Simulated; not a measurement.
The numbers below are computed, except where a source is named.
Species: Am. Configuration: [Rn] 5f7 7s2 (the NIST ground configuration). Level of theory: Dirac Kohn-Sham, PBE, spin-unpolarised, spherical densities, point nucleus; open shells are shared between the two j in proportion to 2j + 1; speed of light set to 171.295 atomic units (1.25 times the physical value, a model run) (a radial shooting solver on a logarithmic mesh with Libxc functionals).

Radial electron density D(r) = 4 pi r^2 rho(r):

```
   r/bohr * D(r) (the largest magnitude, 182, reaches the edge; | marks zero)
 0.002269 |              *
 0.002663 |                 *
  0.00315 |                    *
 0.003697 |                        *
 0.004339 |                            *
 0.005091 |                                *
 0.006023 |                                   *
 0.007068 |                                      *
 0.008294 |                                        *
 0.009733 |                                         *
  0.01151 |                                        *
  0.01351 |                                       *
  0.01586 |                                     *
  0.01861 |                                    *
  0.02184 |                                      *
  0.02583 |                                         *
  0.03031 |                                              *
  0.03557 |                                                   *
  0.04174 |                                                      *
  0.04938 |                                                     *
  0.05795 |                                                 *
    0.068 |                                             *
   0.0798 |                                             *
   0.0944 |                                                 *
   0.1108 |                                                     *
     0.13 |                                                   *
   0.1526 |                                            *
   0.1805 |                                    *
   0.2118 |                                  *
   0.2485 |                                     *
   0.2916 |                                       *
    0.345 |                                 *
   0.4049 |                      *
   0.4751 |               *
   0.5575 |            *
   0.6543 |            *
    0.774 |          *
   0.9083 |        *
    1.066 |     *
    1.251 |    *
     1.48 |  *
    1.736 |  *
    2.038 | *
    2.391 |*
    2.829 *
    3.319 *
    3.895 *
    4.571 *
    5.407 *
    6.346 *
    7.447 *
    8.739 *
    10.34 *
    12.13 *
    14.24 *
```

D(r) has 4 maxima, at r = 0.00973, 0.0434, 0.116, 0.282 bohr, and minima at 0.0183, 0.0749, 0.203 bohr, inside which lie 1.99, 11.11, 30.47 electrons.

The run behind this took 0.26 s on one thread (processor not recorded).
